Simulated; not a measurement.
Total energies of HfCp2(OH)2 (C10H12HfO2) from the program at PBE-D4/def2-SVP, gas phase (1 Eh = 27.2114 eV = 2625.5 kJ/mol). The reference geometry is relaxed at PBE-D4/def2-SVP.

```xyz
25

Hf   -0.379   -0.361   -0.042
C     0.474    1.753   -1.206
C    -0.897    1.631   -1.564
C    -1.040    0.466   -2.377
C     0.246   -0.126   -2.525
C     1.183    0.657   -1.791
H     0.913    2.551   -0.595
H    -1.712    2.293   -1.247
H    -1.983    0.087   -2.788
H     0.482   -1.036   -3.091
H     2.260    0.462   -1.709
C     0.160   -1.324    2.273
C    -0.406   -0.039    2.510
C     0.483    0.942    1.982
C     1.616    0.258    1.439
C     1.413   -1.138    1.614
H    -0.292   -2.291    2.524
H    -1.366    0.168    2.999
H     0.330    2.028    2.009
H     2.491    0.730    0.975
H     2.081   -1.939    1.275
O    -2.356   -0.179    0.220
H    -2.814   -0.632    0.948
O    -0.249   -2.305   -0.506
H    -0.634   -2.655   -1.327
```

```
                 state                    geometry  energy (Eh)
      charge 0 singlet                   reference   -585.91613
      charge 1 doublet                   reference   -585.62807
      charge 1 doublet  relaxed at PBE-D4/def2-SVP   -585.64206
     charge -1 doublet                   reference   -585.87245
free Hf atom (triplet)                           –    -47.86708
 free C atom (triplet)                           –    -37.75124
 free H atom (doublet)                           –     -0.49863
 free O atom (triplet)                           –    -74.91467
```

In the def2 sets Hf takes a core potential; there is no spin–orbit coupling.

Q: Work out the vertical ionisation energy to the doublet.

A: E(charge 1 doublet) − E(charge 0 singlet) = -585.62807 − (-585.91613) = 0.28806 Eh = 7.84 eV. For comparison, −ε of the highest occupied level is 5.52 eV at this level, 2.32 eV less.

Q: Work out the vertical electron affinity, to the doublet.

A: E(charge 0 singlet) − E(charge -1 doublet) = -585.91613 − (-585.87245) = -0.04368 Eh = -1.19 eV; negative, so the extra electron isn't bound. The basis lacks diffuse functions, which makes affinities too small.

Q: Give the fundamental gap IE − EA, the Mulliken electronegativity (IE + EA)/2 and the hardness (IE − EA)/2.

A: From the values in Eh: IE − EA = 0.28806 − (-0.04368) = 0.33174 Eh = 9.03 eV; (IE + EA)/2 = 3.32 eV; (IE − EA)/2 = 4.51 eV. The HOMO–LUMO gap of the same run is 4.49 eV, 4.54 eV smaller than the fundamental gap.

Q: How much does the charge 1 doublet relax, and what is the adiabatic ionisation energy?

A: Relaxation: -585.62807 − (-585.64206) = 0.01399 Eh = 0.38 eV. Adiabatic ionisation energy: 0.27407 Eh = 7.46 eV, without zero-point energy. 

Q: What is the binding energy per atom against free atoms?

A: Atoms: 1 × (-47.86708) + 10 × (-37.75124) + 12 × (-0.49863) + 2 × (-74.91467) = -581.19238 Eh. Binding: -581.19238 − (-585.91613) = 4.72375 Eh = 128.54 eV, or 5.14 eV for each of 25 atoms (no zero-point energy, no counterpoise term).

At PBE-D4/def2-SVP the highest occupied level of the charge -1 doublet lies above zero (up to 3.46 eV). By energy differences it is unbound by 1.19 eV (vertical, to the charge 0 singlet, at PBE-D4/def2-SVP) and held by the finite basis.

Time and hardware: 4 timed runs behind this (PBE-D4/def2-SVP single point; inputs of 25 atoms) took 2.1 to 10 s of wall time each, on 4 threads of AMD EPYC 9R45. Launch command: `dft run in.yaml --threads 4 --pin off --events-out ev --progress --plain --max-ram 6963MiB`. The hosts were shared, and the program was a development build.
